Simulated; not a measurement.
Dispersion coefficients C6 (hartree bohr^6) between ground-configuration atoms and ions, from the Casimir-Polder integral (3/pi) of alpha_A(iw) alpha_B(iw). Method: non-relativistic Kohn-Sham, PBE, spin-unpolarised, spherical densities, point nucleus; computed with a radial shooting solver on a logarithmic mesh with Libxc functionals. Response by self-consistent Sternheimer equations with the Hartree and adiabatic LDA kernel.

| C6 | Zn | Ga+ | Ge2+ | As3+ | Se4+ | Br5+ | Kr6+ | Rb7+ | Sr8+ |
|---|---|---|---|---|---|---|---|---|---|
| Zn | 297.2 |  |  |  |  |  |  |  |  |
| Ga+ | 163.2 | 92.94 |  |  |  |  |  |  |  |
| Ge2+ | 106.2 | 61.80 | 41.67 |  |  |  |  |  |  |
| As3+ | 75.21 | 44.47 | 30.29 | 22.18 |  |  |  |  |  |
| Se4+ | 56.19 | 33.63 | 23.08 | 17.01 | 13.10 |  |  |  |  |
| Br5+ | 43.55 | 26.31 | 18.18 | 13.46 | 10.41 | 8.299 |  |  |  |
| Kr6+ | 34.69 | 21.13 | 14.68 | 10.91 | 8.466 | 6.769 | 5.534 |  |  |
| Rb7+ | 28.22 | 17.30 | 12.08 | 9.011 | 7.012 | 5.620 | 4.604 | 3.838 |  |
| Sr8+ | 23.35 | 14.40 | 10.09 | 7.555 | 5.894 | 4.734 | 3.886 | 3.245 | 2.747 |

Static polarisabilities (bohr^3): Zn ([Ar] 3d10 4s2) 40.44, Ga+ ([Ar] 3d10 4s2) 18.21, Ge2+ ([Ar] 3d10 4s2) 10.66, As3+ ([Ar] 3d10 4s2) 7.041, Se4+ ([Ar] 3d10 4s2) 4.997, Br5+ ([Ar] 3d10 4s2) 3.720, Kr6+ ([Ar] 3d10 4s2) 2.867, Rb7+ ([Ar] 3d10 4s2) 2.269, Sr8+ ([Ar] 3d10 4s2) 1.834. The combination rule 2 Ca Cb / ((alpha_b/alpha_a) Ca + (alpha_a/alpha_b) Cb) gives 11.89 for Ge2+-Rb7+, against 12.08 from the integral.

Timing: 9 timed runs behind this took 0.28 to 2.8 s of wall time each (median 0.3 s), on one thread (processor not recorded).
